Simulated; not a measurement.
Reactions of CH$_{7}$FSi$_{2}$ (`FC[SiH2][SiH3]`).

Isolated molecules relaxed with PBE0-D4/def2-TZVP; ΔE leaves out vibrations. CCSD(T)/CBS is the MP2 limit (def2-TZVPP, def2-QZVPP) plus CCSD(T) − MP2 in def2-TZVPP, frozen cores. This one scheme is used for every species. DFT in def2-TZVPP. def2 core potentials past Kr. For I outer-core shells are correlated without core-valence functions, which leaves a few kJ/mol of doubt a bond. One conformer a species, not always the lowest.

| reaction | CCSD(T)/CBS(def2) (kJ/mol) |
| --- | --- |
| `FC[SiH2][SiH3]` + `O[SiH3]` → `O[SiH2][SiH2]CF` + SiH₄ | ? |
| `FC[SiH2][SiH3]` + CH₃OH → `CO[SiH2][SiH3]` + `CF` | -104 |
| `FC[SiH2][SiH3]` + `C=CCI` → `FC[SiH2]CI` + `C=C[SiH3]` | -27 |
| `FC[SiH2][SiH3]` + `O[SiH3]` → `FC[SiH2]O[SiH3]` + SiH₄ | -112 |
| `FC[SiH2][SiH3]` + `C=COC(C)C` → `C=CO[SiH2][SiH3]` + `CC(C)CF` | -132 |
| `FC[SiH2][SiH3]` + `O[Si]1(Cl)CO1` → `[SiH3]O[Si]1(Cl)CO1` + `FC[SiH3]` | ? |
| `FC[SiH2][SiH3]` + `CN[SiH2]F` → `CN([SiH3])[SiH2]F` + `FC[SiH3]` | -49 |
| `FC[SiH2][SiH3]` + `CB[SiH](O)[SiH3]` → `FC[SiH]([SiH3])[SiH3]` + `CB[SiH2]O` | ? |
| `FC[SiH2][SiH3]` + `[OH][Al]([F])[F]` → `[F][Al]([F])[O][SiH3]` + `FC[SiH3]` | -105 |
| `FC[SiH2][SiH3]` + `OB([SiH3])O[SiH3]` → `[SiH3]O[SiH2][SiH3]` + `OB([SiH3])CF` | 18 |

(1) Fill in the missing values. (Estimate.)

Largest T1 diagnostic: 0.014, for `OB([SiH3])O[SiH3]`.

Answers

(1) Computed: `FC[SiH2][SiH3]` + `O[SiH3]` → `O[SiH2][SiH2]CF` + SiH₄: +8.8 kJ/mol; `FC[SiH2][SiH3]` + `O[Si]1(Cl)CO1` → `[SiH3]O[Si]1(Cl)CO1` + `FC[SiH3]`: -101.0 kJ/mol; `FC[SiH2][SiH3]` + `CB[SiH](O)[SiH3]` → `FC[SiH]([SiH3])[SiH3]` + `CB[SiH2]O`: -5.7 kJ/mol.

Wall times of runs on species here (5 to 16 atoms): PBE0-D4/def2-TZVPP single point (27 runs), 0.45 to 5.5 s each on 2 to 4 threads, plus one NVIDIA H100 GPU for 2 of the runs; PBE0-D4/def2-TZVP vibrational analysis (16 runs), 7.5 s to 3.8 min each on 2 to 4 threads, plus one NVIDIA H100 GPU for one of the runs. They ran on various AMD EPYC, Arm Neoverse and Intel Xeon processors (where recorded). Some hosts and some GPUs were shared, and the program was a development build.
